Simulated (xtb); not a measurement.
xtb input (GFN2-xTB):

```bash
xtb mol.xyz --gfn 2 --ohess tight --chrg 0 --uhf 0
```
mol.xyz:
```
10

C     -0.98961461    -0.58408672     0.21679453
C     -0.02108583     0.46967899    -0.21954056
F     -0.15953071     0.70333544    -1.55830952
F     -0.39927786     1.69701884     0.34251917
C      1.45233966     0.13840648     0.06285333
O      1.80450898    -0.87448639     0.63309907
H     -0.92242072    -0.73728449     1.29325656
H     -1.99605920    -0.23323283    -0.06019734
H     -0.78276820    -1.52790791    -0.34597970
H      2.14216838     0.94935840    -0.27120115
```

End of the output:

```
   ------------------------------------------------------------------------
    298.15    0.771277E-02    0.735358E-01    0.383743E-01    0.351614E-01
   ------------------------------------------------------------------------

         :::::::::::::::::::::::::::::::::::::::::::::::::::::
         ::                  THERMODYNAMIC                  ::
         :::::::::::::::::::::::::::::::::::::::::::::::::::::
         :: total free energy         -21.928235447373 Eh   ::
         ::.................................................::
         :: total energy              -21.963396888325 Eh   ::
         :: zero point energy           0.065823003184 Eh   ::
         :: G(RRHO) w/o ZPVE           -0.030661562231 Eh   ::
         :: G(RRHO) contrib.            0.035161440952 Eh   ::
         :::::::::::::::::::::::::::::::::::::::::::::::::::::

optimized geometry written to: xtbopt.xyz

           -------------------------------------------------
          | TOTAL ENERGY              -21.963396888325 Eh   |
          | TOTAL ENTHALPY            -21.889861120110 Eh   |
          | TOTAL FREE ENERGY         -21.928235447373 Eh   |
          | GRADIENT NORM               0.000439235686 Eh/α |
          | HOMO-LUMO GAP               3.347189746959 eV   |
           -------------------------------------------------

------------------------------------------------------------------------
------------------------------------------------------------------------
 total:
 SCF:
 ANC optimizer:
 analytical hessian:
```
